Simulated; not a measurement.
Ra8+, configuration [Hg].

Calculated with a radial shooting solver on a logarithmic mesh with Libxc functionals: scalar-relativistic Kohn-Sham, PBEsol, spin-polarised, spherical densities, point nucleus.

Energy parts (Ry):
total: -49907.5734
kinetic: 57745.3686
electron-nucleus: -125012.7898
Hartree: 18213.5922
exchange-correlation: -853.7443

Orbitals (lengths in bohr, moments of r in powers of bohr; r(max) is where P^2 peaks; r(90%) holds 90 % of the orbital's charge):
| orbital | occ. | eigenvalue (Ry) | r(max) | <r^2> | r(90%) |
|---|---|---|---|---|---|
| 1s | 2 | -7666.552 | 0.008773 | 0.0002958 | 0.0268 |
| 2s | 2 | -1414.821 | 0.05163 | 0.004448 | 0.0954 |
| 2p | 6 | -1192.799 | 0.04364 | 0.003897 | 0.0922 |
| 3s | 2 | -356.3194 | 0.1459 | 0.02851 | 0.232 |
| 3p | 6 | -293.9807 | 0.1476 | 0.03013 | 0.241 |
| 3d | 10 | -236.3036 | 0.1204 | 0.02502 | 0.226 |
| 4s | 2 | -92.76500 | 0.3258 | 0.1333 | 0.492 |
| 4p | 6 | -72.37233 | 0.3464 | 0.1543 | 0.533 |
| 4d | 10 | -50.64220 | 0.3502 | 0.1699 | 0.569 |
| 4f | 14 | -27.15144 | 0.3077 | 0.1767 | 0.605 |
| 5s | 2 | -24.84290 | 0.6875 | 0.5946 | 1.03 |
| 5p | 6 | -18.71801 | 0.7637 | 0.7561 | 1.17 |
| 5d | 10 | -11.98951 | 0.8761 | 1.075 | 1.42 |
| 6s | 2 | -8.90455 | 1.447 | 2.575 | 2.13 |
| 6p | 0 | -7.16189 | 1.664 | 3.407 | 2.45 |
| 7s | 0 | -4.59102 | 2.748 | 8.304 | 3.77 |

The highest occupied level is 6s at -121.15 eV. The density falls to 0.001 e/bohr^3 at r = 2.75 bohr. Summed over all electrons, <r^2> = 27.51 bohr^2, which gives a Langevin (diamagnetic) susceptibility term of -21.8 x 10^-6 cm^3/mol.

Cost: the run behind this took 0.49 s of wall time on one thread (processor not recorded).
